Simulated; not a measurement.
C₂H₇ClSi, SMILES C[SiH](Cl)C.

Geometry: r2SCAN-D4/def2-SVP.

Two levels are set side by side: PBE/def2-TZVPD and PBE0/def2-TZVPD. Energy differences of separate SCF runs at the same geometry; the states with an electron removed or added have multiplicity 2 and 2. Differences are taken from unrounded values.

```
quantity                             PBE
---------------------------------  -----
vertical ionisation energy (eV)    10.17
vertical singlet–triplet gap (eV)   6.75
```

**Question.** These are the PBE values. What does PBE0 give? (Estimate from the structure and the level; the computed values follow.)

**Answer.** 
```tsv
quantity	PBE0	PBE minus PBE0
vertical ionisation energy (eV)	10.55	-0.38
vertical singlet–triplet gap (eV)	7.28	-0.53
```
